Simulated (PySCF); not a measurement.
**Spin states of AtPb**

Unrestricted PBE0; basis At def2-SVP with ECP60, Pb def2-SVP with ECP60; scalar-relativistic core potentials; PySCF 2.14. Outer shells of the fragments: At 5d10 6s2 6p5; Pb 5d10 6s2 6p2.

Followed along the bond (rough minima from three points):

| 2Ms+1 | unpaired | ⟨S²⟩ at the start | R at minimum (Å) | Te (eV) |
| --- | --- | --- | --- | --- |
| 2 | π ↑ | 0.75 | 2.91 | 0.00 |
| 4 | σ ↑, π ↑↑ | 3.76 | none in the scan | ≤ 2.87 |

Solutions found at the starting distance of 2.820 Å, counted from the lowest of them; the search is not exhaustive and high or unbound solutions are not listed, so other states can lie among these:

```tsv
2Ms+1	unpaired	term	E (eV)	⟨S²⟩	⟨Lz²⟩	μ (D)
2	π ↑	²Π	0.00	0.75	1.01	2.52
2	σ ↑	²Σ⁺	2.07	0.75	0.00	2.27
4	σ ↑, π ↑↑	⁴Σ⁻	3.05	3.76	0.00	-1.07
4	π ↑↑↑	⁴Π	3.08	3.75	1.00	-3.29
2	σ ↓, π ↑↑	mixed	3.37	1.76	0.00	-1.24
2	π ↑↑↓	mixed	3.39	1.76	3.01	-3.30
4	σ ↑↑, π ↑	⁴Π	4.56	3.75	1.00	-0.85
4	σ ↑, π ↑↑	mixed	4.66	3.75	2.01	-2.91
4	σ ↑, π ↑↑	mixed	4.81	3.75	2.01	-2.83
```

A term symbol is given only where ⟨S²⟩ and ⟨Lz²⟩ are close to those of a pure state; real π, δ and φ orbitals otherwise mix terms. A positive dipole means At(−)Pb(+).

Spin–orbit coupling is left out, which matters for elements this heavy, above all for dissociation energies. Counting both spins, an empty level lies below a filled one in some of these solutions, because spin and occupation are held.

Time and hardware: the PySCF run behind this (2 atoms in its input) took 7.2 s of wall time on one thread of Arm Neoverse V2. The host was shared with other jobs, which can slow a run.
